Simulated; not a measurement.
C₃₅H₃₆⁺, a nanocrystal cut from cubic diamond. Total charge 1; doublet. Geometry PBE-D4/def2-SVP; atoms count from 1.

Cartesian coordinates in Å:
```
C 2.274 0.862 -0.686
C 1.694 -1.539 -1.071
C 3.382 -0.930 0.696
C 1.692 0.605 1.788
C 1.112 -1.796 1.403
C 0.603 0.246 -2.433
C 1.169 2.682 -2.051
C 0.571 2.429 0.393
C -1.104 1.817 -1.351
C -0.005 -2.178 -2.831
C -0.601 -2.423 -0.386
C -1.698 -0.641 -1.746
C 0.013 -0.009 0.032
C -0.556 -0.261 2.459
C -1.676 1.563 1.063
C -2.268 -0.889 0.670
C 0.007 2.177 2.834
C -1.167 -2.684 2.054
C -3.380 0.929 -0.693
C 2.825 -0.572 -0.690
C 1.711 1.251 -2.078
C 1.118 -1.202 -2.471
C 1.141 0.997 0.353
C 0.549 -1.455 -0.041
C 2.251 -0.822 1.722
C 0.549 0.746 2.801
C -0.044 -1.706 2.407
C -0.576 0.372 -1.448
C 0.041 2.788 -1.021
C -0.544 2.530 1.444
C -2.254 1.903 -0.336
C -1.132 -2.069 -1.800
C -1.717 -2.322 0.665
C -2.835 -0.502 -0.721
C -1.154 0.112 1.038
H 3.086 1.573 -0.418
H 2.082 -2.580 -1.086
H 4.213 -0.244 0.964
H 3.799 -1.958 0.689
H 2.505 1.324 2.027
H 1.500 -2.837 1.358
H 0.206 0.503 -3.442
H 1.983 3.394 -1.801
H 0.796 2.970 -3.057
H 1.393 3.131 0.654
H -1.506 2.079 -2.357
H 0.385 -3.216 -2.862
H -0.394 -1.957 -3.847
H -0.198 -3.459 -0.405
H -2.101 -0.387 -2.753
H -1.389 -0.177 3.189
H -2.494 1.633 1.814
H -3.082 -0.804 1.422
H 0.811 2.887 3.119
H -0.793 2.269 3.598
H -0.787 -3.726 2.058
H -1.976 -2.630 2.812
H -3.816 1.193 -1.680
H -4.205 1.009 0.046
H 3.637 -0.647 -1.444
H 2.531 1.166 -2.822
H 1.941 -1.276 -3.214
H 2.656 -1.081 2.727
H 0.948 0.492 3.809
H 0.354 -1.968 3.414
H -0.357 3.824 -0.993
H -0.941 3.567 1.456
H -2.642 2.943 -0.310
H -1.951 -2.776 -2.052
H -2.534 -3.026 0.397
H -3.647 -1.216 -0.979
```

Single mean-field runs in def2-SVP are fitted with def2-universal-jkfit.

Q: Estimate the Mulliken populations of the heavy atoms from the PBE0/def2-SVP orbitals of the program.

A: 
| atom | charge (e) | spin (α − β) |
| --- | --- | --- |
| C1 | 0.00 | 0.01 |
| C2 | 0.01 | 0.01 |
| C3 | 0.18 | 0.01 |
| C4 | 0.00 | 0.06 |
| C5 | 0.00 | 0.06 |
| C6 | 0.00 | -0.01 |
| C7 | 0.18 | 0.00 |
| C8 | 0.00 | 0.01 |
| C9 | 0.00 | -0.01 |
| C10 | 0.18 | 0.00 |
| C11 | 0.00 | 0.01 |
| C12 | 0.00 | -0.01 |
| C13 | -0.14 | 0.09 |
| C14 | 0.00 | 0.06 |
| C15 | 0.00 | 0.01 |
| C16 | 0.00 | 0.01 |
| C17 | 0.18 | 0.01 |
| C18 | 0.18 | 0.01 |
| C19 | 0.18 | 0.00 |
| C20 | -0.04 | 0.00 |
| C21 | -0.04 | 0.02 |
| C22 | -0.04 | 0.02 |
| C23 | -0.25 | 0.04 |
| C24 | -0.25 | 0.04 |
| C25 | -0.05 | -0.01 |
| C26 | -0.05 | 0.00 |
| C27 | -0.05 | 0.00 |
| C28 | -0.24 | 0.13 |
| C29 | -0.04 | 0.02 |
| C30 | -0.04 | 0.00 |
| C31 | -0.04 | 0.02 |
| C32 | -0.04 | 0.02 |
| C33 | -0.04 | 0.00 |
| C34 | -0.04 | 0.02 |
| C35 | -0.25 | 0.04 |
Mulliken values depend strongly on the basis.

Q: Where does the spin sit?

A: Summed by element: C 0.70, H 0.30, of 1 unpaired in all. Largest on single atoms: C28 0.13, C13 0.09, C5 0.06.

Q: And the Mayer bond orders between heavy atoms (over 0.3, the first 40 of 52)?

A: C1–C20 1.01 (1.54 Å); C1–C21 0.99 (1.55 Å); C1–C23 0.99 (1.54 Å); C2–C20 1.01 (1.54 Å); C2–C22 0.99 (1.55 Å); C2–C24 0.99 (1.54 Å); C3–C20 1.05 (1.54 Å); C3–C25 1.06 (1.53 Å); C4–C23 0.92 (1.59 Å); C4–C25 1.01 (1.53 Å); C4–C26 1.01 (1.53 Å); C5–C24 0.92 (1.59 Å); C5–C25 1.01 (1.53 Å); C5–C27 1.01 (1.53 Å); C6–C21 1.01 (1.54 Å); C6–C22 1.01 (1.54 Å); C6–C28 0.98 (1.54 Å); C7–C21 1.05 (1.53 Å); C7–C29 1.05 (1.53 Å); C8–C23 0.99 (1.54 Å); C8–C29 0.99 (1.55 Å); C8–C30 1.01 (1.54 Å); C9–C28 0.98 (1.54 Å); C9–C29 1.01 (1.54 Å); C9–C31 1.01 (1.54 Å); C10–C22 1.05 (1.53 Å); C10–C32 1.05 (1.53 Å); C11–C24 0.99 (1.54 Å); C11–C32 0.99 (1.55 Å); C11–C33 1.01 (1.54 Å); C12–C28 0.98 (1.54 Å); C12–C32 1.01 (1.54 Å); C12–C34 1.01 (1.54 Å); C13–C23 0.94 (1.54 Å); C13–C24 0.94 (1.54 Å); C13–C28 0.81 (1.64 Å); C13–C35 0.94 (1.55 Å); C14–C26 1.01 (1.53 Å); C14–C27 1.01 (1.53 Å); C14–C35 0.92 (1.59 Å).
